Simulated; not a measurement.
A set of 12 reactions (substitution), with CCSD(T)/CBS values in kJ/mol:

| reaction | ΔE |
| --- | --- |
| `CC1=C(F)C1C` + `OC(=S)S` → `CSC(O)=S` + `CC1=C(F)C1` | 16.5 |
| `CCSC=O` + `CC(C)(C)O` → `CC(C)(C)OC=O` + `CCS` | -14.7 |
| `C#CCC#N` + `OCF` → `C#CCOCF` + `C#N` | 55.6 |
| `C[N](C)[AlH][SH]` + `CNN` → `CNNC` + `C[NH][AlH][SH]` | -2.5 |
| `CNC(O)(F)F` + H–F → `CNC(F)(F)F` + H₂O | 6.7 |
| `BC([SiH3])OC` + `[SiH3]S` → `BC([SiH3])S[SiH3]` + CH₃OH | -45.8 |
| `[CH3][Zn][CH2]Cl` + `N=C(O)O` → `COC(=N)O` + `Cl[CH2][ZnH]` | 73.6 |
| `C[CH2][InH][CH](C)C` + `[SiH3][AsH2]` → `CC[AsH][SiH3]` + `C[CH](C)[InH2]` | 6.2 |
| `C[CH](C)[InH][CH](C)C` + `CC(C)[O][Sn][OH]` → `CC(C)[O][Sn][O]C(C)C` + `C[CH](C)[InH2]` | 24.7 |
| `OC[SiH2]Cl` + `O[SiH3]` → `OCO[SiH3]` + `[SiH3]Cl` | 44.2 |
| `C[N](C)[AlH][SH]` + `[OH][Mo]([OH])([F])([F])([F])[F]` → `C[O][Mo]([OH])([F])([F])([F])[F]` + `C[NH][AlH][SH]` | -17.3 |
| `CCNCF` + `CC(O)(O)F` → `COC(C)(O)F` + `CNCF` | 57.1 |

Calculated with an electronic-structure code (gas phase, PBE0-D4/def2-TZVP geometries, no zero-point term in ΔE). CCSD(T)/CBS adds triple-zeta CCSD(T) − MP2 to the extrapolated MP2 energy (def2 sets, frozen cores). This one scheme is used for every species. Functionals use def2-TZVPP. B3LYP here is the variant with VWN-RPA as its local correlation; programs differ in this. def2 core potentials past Kr. For As, In, Mo, Sn outer-core shells are correlated without core-valence functions, which leaves a few kJ/mol of doubt a bond. Scalar relativity is left out up to krypton. One conformer a species, not always the lowest.

Problem. Give the mean, mean absolute and largest difference (level minus CCSD(T)/CBS, kJ/mol) for: PBE-D4, r2SCAN-D4, B3LYP-D4, ωB97M-V, PBE, PBE0, B3LYP, HF/def2-TZVPP, MP2/def2-TZVPP, SCS-MP2/def2-TZVPP, CCSD/def2-TZVPP, MP2/def2-QZVPP, HF/CBS(def2), CCSD/CBS(def2). (Best estimate.)

Solution. The calculation gave: 
```csv
level,mean,mean absolute,largest
PBE-D4,0.7,4.5,14.0
r2SCAN-D4,-1.3,4.9,14.0
B3LYP-D4,-3.0,4.3,-11.7
ωB97M-V,-1.5,4.3,-9.4
PBE,1.3,5.0,19.3
PBE0,0.4,4.4,12.8
B3LYP,-1.9,5.8,16.7
HF/def2-TZVPP,-9.1,11.9,-27.7
MP2/def2-TZVPP,0.7,2.5,4.7
SCS-MP2/def2-TZVPP,-1.9,2.9,-6.2
CCSD/def2-TZVPP,-2.0,4.0,-8.2
MP2/def2-QZVPP,1.7,3.8,7.9
HF/CBS(def2),-9.1,11.8,-27.1
CCSD/CBS(def2),-0.3,1.2,-2.9
```

The largest T1 diagnostic in the set is 0.025, for `[OH][Mo]([OH])([F])([F])([F])[F]` (customary mark 0.02).

CCSD(T)/CBS is a level of theory with its own doubt, and the functionals carry their triple-zeta basis error, so these figures describe this set and don't rank the functionals.

Wall times of runs on species here (2 to 23 atoms): PBE-D4/def2-TZVPP single point (45 runs), 0.2 to 14 s each on 2 to 4 threads, plus one NVIDIA H100 GPU for 9 of the runs; B3LYP-D4/def2-TZVPP single point (45 runs), 0.25 to 13 s each on 2 to 4 threads, plus one NVIDIA H100 GPU for 9 of the runs; MP2/def2-QZVPP single point (38 runs), 2.9 to 50 s each on 2 to 4 threads, plus one NVIDIA H100 GPU for 10 of the runs; PBE0-D4/def2-TZVP vibrational analysis (30 runs), 0.8 s to 10 min each on 2 to 4 threads, plus one NVIDIA H100 GPU for 2 of the runs. They ran on various AMD EPYC, Arm Neoverse and Intel Xeon processors (where recorded). Some hosts and some GPUs were shared, and the program was a development build.
